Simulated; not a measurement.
Values are calculated unless marked as measured or tabulated.
In II, configuration [Ar] 3d10 4s2 4p5 4d10 5s2 5d1 (not the ground configuration). Level of theory: scalar-relativistic Kohn-Sham, Wu-Cohen GGA, spin-polarised, spherical densities, finite nucleus; open shells are filled with parallel spins first (spin-orbit coupling, left out, can overturn this in heavy ions); Fermi nuclear charge, rms radius 4.6156 fm (a radial shooting solver on a logarithmic mesh with Libxc functionals).

X-ray form factor f0, the Fourier transform of the density (f0(0) = 48):

sin(theta)/lambda (1/angstrom)  f0 (electrons)
0.05                                    46.958
0.1                                     44.699
0.15                                    42.085
0.2                                     39.314
0.25                                    36.527
0.3                                     33.861
0.4                                     29.171
0.5                                     25.447
0.6                                     22.607
0.8                                     18.751
1                                       16.023
1.25                                    13.064
1.5                                     10.495
2                                        7.104

Time and hardware: the run behind this took 0.34 s on one thread (processor not recorded).
